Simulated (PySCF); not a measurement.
## Working out the excitation energy of Po

Po [Xe] 4f14 5d10 6s2 6p4 (3P) → Po [Xe] 4f14 5d10 6s1 6p4 6d1 (high-spin determinant). Computed with PySCF 2.14 in aug-cc-pwCVDZ-PP with ECP60MDF (6s5p4d1f, 48 functions), with a scalar-relativistic core potential. Frozen: nothing. Energies in hartree (1 hartree = 27.21139 eV):

```json
{"part": "UHF", "Po (lower)": "-236.720641", "Po (upper)": "-236.068427"}
{"part": "MP2 opposite-spin", "Po (lower)": "-0.309048", "Po (upper)": "-0.283138"}
{"part": "MP2 same-spin", "Po (lower)": "-0.182420", "Po (upper)": "-0.165536"}
```

What does Hartree-Fock give?

(-236.068427) − (-236.720641) = 0.652214 hartree = 17.748 eV.

What do MP2 and SCS-MP2 (6/5 opposite-spin, 1/3 same-spin) give?

The opposite-spin parts differ by 0.705 eV and the same-spin parts by 0.459 eV. MP2: 17.748 + (0.705) + (0.459) = 18.912 eV. SCS-MP2: 17.748 + 1.2 × (0.705) + (0.459)/3 = 18.747 eV.

One determinant can mix LS terms or lose the atom's symmetry, so its energy needn't be that of a pure term.

The upper state lies above the first ionisation limit, where it may autoionise and the basis confines it.

A double-zeta basis recovers only part of the correlation energy.
